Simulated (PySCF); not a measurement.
**How exact exchange moves a shielding**

Molecule: `Brc1ccsc1`, C4H3BrS.

Bonds (- single, = double, # triple, : aromatic): Br1-C2 1.875 Å, C2:C3 1.425 Å, C3:C4 1.368 Å, C4:S5 1.717 Å, S5:C6 1.716 Å, C6:C2 1.370 Å. C3 carries H7; C4 carries H8; C6 carries H9.

GIAO shieldings (ppm, equivalent atoms averaged) in PySCF 2.14.0 with density-fitted response routines on the PBE0-D3(BJ)/def2-SVP geometry, basis pcSseg-2, gas phase, non-relativistic:

| functional | exact exchange (%) | σ(Br1) | σ(S5) |
| --- | --- | --- | --- |
| BLYP | 0 | 2018.5 | 205.5 |
| BP86 | 0 | 2048.6 | 224.3 |
| PBE | 0 | 2054.7 | 229.1 |
| PBE0 | 25 | 2137.3 | 250.0 |
| mPW1PW91 | 25 | 2130.2 | 245.5 |
| BHandHLYP | 50 | 2180.2 | 250.8 |
| HF | 100 | 2325.3 | 313.6 |

Question: Fit each shielding as a line in the percentage of exact exchange.

Answer: σ(Br1) = 2047.3 + 2.82 x (rms 14.6 ppm); σ(S5) = 220.0 + 0.89 x (rms 9.2 ppm). The functionals also differ in their semilocal parts, which the line can't hold; Hartree–Fock has no correlation at all.

Question: What does the line predict for B3LYP (20 %), and what does the run give?

Answer: σ(Br1): 2103.7 predicted, 2087.0 computed; σ(S5): 237.8 predicted, 222.3 computed ppm.

Run times: 8 timed runs behind this (inputs of 9 atoms) took 25 to 60 s of wall time each (median 39 s), on one thread (processor not recorded). For example: HF/pcSseg-2 NMR shielding, 25 s; PBE0/pcSseg-2 NMR shielding, 28 s; BLYP/pcSseg-2 NMR shielding, 43 s; mPW1PW91/pcSseg-2 NMR shielding, 60 s. The times give a sense of scale, and aren't a controlled comparison.
